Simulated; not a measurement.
Reaction (ligand exchange at the Si–C bond): `F/C=C(\[SiH3])S` + `[NH2][AlH2]` → `[AlH2][NH][SiH3]` + `F/C=C\S`

Computed with an electronic-structure code on PBE0-D4/def2-TZVP structures; ΔE is electronic, products minus reactants. CCSD(T)/CBS is the MP2 limit (def2-TZVPP, def2-QZVPP) plus CCSD(T) − MP2 in def2-TZVPP, frozen cores. This one scheme is used for every species. Double bonds are as drawn, so ΔE can hold a change between cis and trans. Each species was taken in one conformer, which may not be the lowest.

`F/C=C(\[SiH3])S`:

Cartesian coordinates in Å:
```
F 0.378 1.151 1.785
C 0.719 -0.016 1.212
C 0.222 -0.356 0.031
Si -0.969 0.789 -0.863
S 0.613 -1.854 -0.790
H 1.410 -0.583 1.826
H -1.367 0.111 -2.122
H -0.303 2.077 -1.178
H -2.168 1.036 -0.026
H 1.464 -2.355 0.124
```

`[NH2][AlH2]`:

Cartesian coordinates in Å:
```
N 0.266 0.814 0.382
Al -0.235 -0.719 -0.337
H 1.125 1.296 0.172
H -0.267 1.333 1.061
H 0.735 -1.393 -1.392
H -1.624 -1.330 0.114
```

`[AlH2][NH][SiH3]`:

Z-matrix (Å, degrees):
```
Si
N 1 1.727
H 1 1.490 2 112.2
H 1 1.485 2 107.4 3 -119.7
H 1 1.490 2 112.2 3 120.6
Al 2 1.782 1 129.3 3 119.7
H 2 1.012 1 114.6 3 -60.3
H 6 1.583 2 117.4 1 180.0
H 6 1.580 2 118.1 1 0.0
```

`F/C=C\S`:

```xyz
7

F    -0.737   -1.126    0.991
C    -0.756    0.118    0.492
C     0.170    0.550   -0.348
S     1.538   -0.335   -0.962
H    -1.591    0.706    0.848
H     0.092    1.566   -0.711
H     1.283   -1.479   -0.309
```

| species | SCS-MP2/def2-QZVPP energy (Eh) |
| --- | --- |
| `F/C=C(\[SiH3])S` | -865.57754 |
| `[NH2][AlH2]` | -299.10373 |
| `[AlH2][NH][SiH3]` | -589.38218 |
| `F/C=C\S` | -575.32174 |

Work out ΔE.

ΔE = (-589.38218) + (-575.32174) − (-865.57754) − (-299.10373) = -0.02265 Eh = -59.5 kJ/mol. CCSD(T)/CBS gives -57.1 kJ/mol.

Largest T1 diagnostic among the species: 0.013.

The D4 term adds +3.2 kJ/mol with B3LYP and +1.8 kJ/mol with PBE0; it sums over pairs of atoms, weighted by their polarisabilities, and B3LYP, whose exchange is more repulsive, gets the larger term. In def2-TZVPP, CCSD(T) changes the Hartree–Fock value by +14.2 kJ/mol (the triples alone add +2.6 kJ/mol) and MP2 changes it by +14.7 kJ/mol. From PBE to PBE0 (25 % exact exchange), in def2-TZVPP and without D4, ΔE moves by −4.6 kJ/mol.

B3LYP here is the variant with VWN-RPA as its local correlation; programs differ in this.

Wall times of runs on species here (6 to 10 atoms): PBE0-D4/def2-TZVPP single point (4 runs), 1.5 to 2.9 s each on 2 to 4 threads; MP2/def2-QZVPP single point (3 runs), 12 to 18 s each on 2 to 4 threads; PBE0-D4/def2-TZVP relaxation (4 runs), 10 to 31 s each on 2 to 4 threads; CCSD(T)/def2-TZVPP single point (4 runs), 8 s to 1.7 min each on 2 to 4 threads; PBE0-D4/def2-TZVP vibrational analysis (3 runs), 46 to 92 s each on 2 threads; CCSD(T)/def2-QZVPP single point, 77 s on 2 threads. They ran on Arm Neoverse V1 or Arm Neoverse V2 (where recorded). Some hosts were shared, and the program was a development build.
